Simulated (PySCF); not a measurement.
# Structure from 2D NMR

Compound of formula C₆H₁₅OPSi. Correlations simulated from computed shifts and the bond graph:

HSQC (one-bond C–H):
```tsv
δH	δC
4.00	72.2
1.53	23.5
0.15	-4.6
```

COSY cross peaks (H two or three bonds apart, from the bond graph; peaks can be absent where the dihedral angle is near 90°):
```tsv
δH	δH
4.54	0.15
4.00	1.53
```

HMBC (two and three bonds, from the bond graph):
```tsv
δH	δC
4.54	23.5, -4.6
4.00	72.2, 23.5
1.53	72.2, 23.5
0.15	-4.6
```

Computational details: NMR shieldings at PBE0/pcSseg-1/GIAO, GFN2-xTB structure, in PySCF (no solvent, non-relativistic Hamiltonian, one conformer, averaged over atoms made equivalent by symmetry, fast rotation or ring inversion).

δ = σ(ref) − σ, references computed at the same level: TMS for $^{1}$H and $^{13}$C.

Exchangeable hydrogens are left out of these lists.

Q: Assemble the structure.

A: `C[SiH](C)P1CCOCC1`.

Structure with atom numbers: `[CH3:1][SiH:2]([CH3:3])[P:4]1[CH2:5][CH2:6][O:7][CH2:8][CH2:9]1` (H(Xn): hydrogen on atom n).

1. δC 72.2 is C6/C8, an sp3 CH2 bonded to O (δH 4.00).
2. δC 23.5 is C5/C9, an sp3 CH2 bonded to P (δH 1.53).
3. δC -4.6 is C1/C3, a methyl carbon bonded to Si (δH 0.15).
4. COSY links 4.54–0.15, 4.00–1.53.

The data come from this structure; uniqueness wasn't tested.

Shifts are as computed. Against solution values, carbons near 30 ppm lie about +3 ppm off and those near 130 ppm about +5 ppm. Of 1211 compounds with measured shifts, 218 miss one by over three times the rms of a fit or turn the order of signals round; such compounds aren't used in these exercises.

Time and hardware: the PBE0/pcSseg-1 NMR shielding run behind this (24 atoms in its input) needed 59 s (wall time) on one thread of Arm Neoverse V2, with a peak memory of 1.1 GiB. The host was shared with other jobs.
